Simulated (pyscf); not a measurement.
# HO–Hf(Cl)(Cl)–Cl, singlet

Gas-phase minimum from PySCF at ωB97X-D3(BJ)/def2-SVP, one conformer. 

```xyz
6

O     -0.1978     0.0863     1.3830
Hf     0.3508     0.2925    -0.4126
Cl     2.3324     1.5361    -0.4711
Cl    -1.3300     1.4110    -1.5941
Cl     0.7093    -1.8212    -1.3492
H     -0.4778    -0.0197     2.2924
```
Charge 0, spin multiplicity 1.

Bonded distances (Å): O1–Hf2 1.889, O1–H6 0.957, Hf2–Cl3 2.340, Hf2–Cl4 2.339, Hf2–Cl5 2.340. Bond angles (°): Hf2–O1–H6 179.9, O1–Hf2–Cl3 109.1, O1–Hf2–Cl4 108.9, O1–Hf2–Cl5 109.1, Cl3–Hf2–Cl4 110.0, Cl3–Hf2–Cl5 109.9, Cl4–Hf2–Cl5 109.9.

Properties at ωB97X-D3(BJ)/def2-SVP:

```json
{
 "harmonic_wavenumbers_unscaled": "94, 94, 100, 144, 144, 339, 340, 388, 402, 402, 756, 4021 cm⁻¹",
 "zero_point_energy": "10.3 kcal/mol",
 "rotational_symmetry_number": "3",
 "Entropy of this conformer at 298 K and 1 atm, rigid rotor and harmonic oscillator, modes under 100 cm⁻¹ raised to 100": "384.5 J/(mol K)",
 "dipole_moment": "3.08 D"
}
```

Single-point totals, which compare only within one level:

```
level                   total energy (hartree)
----------------------  ----------------------
ωB97X-D3(BJ)/def2-TZVP             -1504.91743
PBE/def2-TZVP                      -1504.22273
r²SCAN/def2-TZVP                   -1504.74769
B3LYP-D3(BJ)/def2-TZVP             -1504.91893
PBE0-D3(BJ)/def2-TZVP              -1504.30434
M06-2X/def2-TZVP                   -1504.68050
ωB97M-D3(BJ)/def2-TZVP             -1504.97632
```

Elements past Kr carry the def2 core potentials, without spin-orbit coupling.
